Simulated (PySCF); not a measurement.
Isomers of C2H4N2. Gas-phase values, no solvent. One relaxed conformer stands for each flexible species; it need not be the lowest. Strings in code marks are SMILES.

Method: PBE-D3(BJ)/def2-TZVP // r2SCAN-D4/def2-TZVP run with PySCF. Excitations are Tamm–Dancoff values on a coarser integration grid. The basis has no diffuse functions, so Rydberg states are missing or too high.

```csv
species,T1 excitation (TDA) (eV),HOMO (eV),S1 oscillator strength
`[H]/N=C/N=C` (C–N–C–N torsion 52°),3.62,-6.37,(withheld)
`CN=C=N`,5.38,-6.33,0.002
`N(C)C#N`,5.39,-6.17,0.002
`N=C=CN`,2.84,-4.61,(withheld)
`C(=N\[H])/C=N/[H]` (N–C–C–N torsion 180°),3.24,-6.46,(withheld)
`NC#CN`,4.84,(withheld),0.001
```

Question: Complete the blanks.

Answer: 
- `[H]/N=C/N=C` (C–N–C–N torsion 52°), S1 oscillator strength: 0.005
- `N=C=CN`, S1 oscillator strength: 0.002
- `C(=N\[H])/C=N/[H]` (N–C–C–N torsion 180°), S1 oscillator strength: 0.003
- `NC#CN`, HOMO (eV): -4.74
